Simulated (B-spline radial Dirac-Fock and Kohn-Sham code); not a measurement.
**Radiative decay of the M5 hole in Rf⁵⁺**

System: rutherfordium as Rf⁵⁺, [Rn] 5f13 (tabulated as the ground configuration, which this calculation does not bear out).

Model: independent-particle rates on relativistic LDA orbitals of the hole state (multipoles up to L = 3, Coulomb Auger matrix elements, transition energies from Dirac-Fock). Program: a radial B-spline solver.

```csv
line,multipole,energy (eV),rate (s⁻¹),share (%)
Mζ1,E1,3436.7,1.38e+13,2.42
Mα2,E1,–,2.39e+13,4.19
Mα1,E1,–,4.68e+14,82.1
M5-O3,E1,4688.0,3.50e+12,0.615
M5-P3,E1,4995.7,6.25e+11,0.110
M5-O6,E1,5000.4,2.91e+12,0.512
M5-O7,E1,5003.7,5.70e+13,10.0
```

The listed lines hold 100.0 % of the radiative rate. A dash stands for an energy that rests on an unreliable hole state. The radiative width is 0.375 eV in the length form and 0.376 eV in the velocity form; the two differ because the transition energies are not eigenvalue differences of the potential that gave the orbitals.
